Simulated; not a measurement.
Ligand exchange: C3H6CuN + Si(CH3)(NH2)3 → C2H5CuN2 + Si(CH3)2(NH2)2

Species: C3H6CuN `CC#[N+][Cu-][CH3]`, singlet; Si(CH3)(NH2)3, singlet; C2H5CuN2 `CC#[N+][Cu-][NH2]`, singlet; Si(CH3)2(NH2)2, singlet. The partners trade CH3 for NH2: Cu–CH3 and Si–NH2 bonds give way to Cu–NH2 and Si–CH3.

Shapes, held fixed at every level: PBE0-D4/def2-TZVP. Flexible molecules stand in one conformer, not always the lowest. Programs: an electronic-structure code. Electronic energies: no zero-point or thermal term.

```json
{"level": "HF/def2-TZVPP", "kind": "Hartree–Fock", "ΔE (kJ/mol)": "+47.9"}
{"level": "SPW92/def2-TZVPP", "kind": "LDA", "ΔE (kJ/mol)": "+34.5"}
{"level": "r2SCAN-D4/def2-TZVPP", "kind": "meta-GGA", "ΔE (kJ/mol)": "+34.1"}
{"level": "B3LYP-D4/def2-TZVPP", "kind": "global hybrid", "ΔE (kJ/mol)": "+38.5"}
{"level": "PBE0-D4/def2-TZVPP", "kind": "global hybrid", "ΔE (kJ/mol)": "+37.3"}
{"level": "wB97X-V/def2-TZVPP", "kind": "range-separated hybrid", "ΔE (kJ/mol)": "+37.1"}
{"level": "wB97M-V/def2-TZVPP", "kind": "range-separated hybrid", "ΔE (kJ/mol)": "+42.0"}
```

wB97M-V/def2-TZVPP gives ΔE = +42.0 kJ/mol; the levels span +34.1 to +47.9. The median of the levels is +37.3. No measured value is set beside it here. Relativity is left out for Cu.

Timing: 30 timed runs behind this (inputs of 10 to 15 atoms) took 1 s to 3 min of wall time each (median 6.5 s), on 2 to 4 threads of various AMD EPYC and Intel Xeon processors (where recorded), plus one NVIDIA H100 GPU for 7 of the runs. Some hosts and some GPUs were shared, and the program was a development build.
